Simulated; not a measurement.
Values are calculated unless marked as measured or tabulated.
The radium ion Ra2+, 86 electrons, occupied as [Rn] (the NIST ground configuration). Code: a radial shooting solver on a logarithmic mesh with Libxc functionals. Model: scalar-relativistic Kohn-Sham, LDA (Slater exchange, Perdew-Wang correlation), spin-unpolarised, spherical densities, finite nucleus; Fermi nuclear charge, rms radius 5.7211 fm.

Unscreened Slater integrals over Kohn-Sham orbitals (hartree). Empty in this configuration: 7s.

\begin{tabular}{lr}
integral & value \\ \hline
F0(6p,6p) & 0.43726 \\
F2(6p,6p) & 0.23907 \\
F0(6p,6s) & 0.47827 \\
G1(6p,6s) & 0.29849 \\
F0(6p,5d) & 0.53458 \\
F2(6p,5d) & 0.17609 \\
G1(6p,5d) & 0.056320 \\
G3(6p,5d) & 0.052097 \\
F0(6p,5p) & 0.54709 \\
F2(6p,5p) & 0.14659 \\
G0(6p,5p) & 0.025115 \\
G2(6p,5p) & 0.034423 \\
F0(6p,7s) & 0.27901 \\
G1(6p,7s) & 0.033108 \\
F0(6s,6s) & 0.53969 \\
F0(6s,5d) & 0.63610 \\
G2(6s,5d) & 0.11673 \\
F0(6s,5p) & 0.65673 \\
G1(6s,5p) & 0.055733 \\
F0(6s,7s) & 0.28742 \\
G0(6s,7s) & 0.014639 \\
F0(5d,5d) & 0.90353 \\
F2(5d,5d) & 0.47818 \\
F4(5d,5d) & 0.32401 \\
F0(5d,5p) & 0.98102 \\
F2(5d,5p) & 0.50894 \\
G1(5d,5p) & 0.63100 \\
G3(5d,5p) & 0.39652 \\
F0(5d,7s) & 0.30168 \\
G2(5d,7s) & 0.013564 \\
F0(5p,5p) & 1.0878 \\
F2(5p,5p) & 0.58714 \\
F0(5p,7s) & 0.30513 \\
G1(5p,7s) & 0.0081452 \\
F0(7s,7s) & 0.23238 \\
\end{tabular}

Cost: the calculation behind this needed 5.3 s of wall time on one thread (processor not recorded).
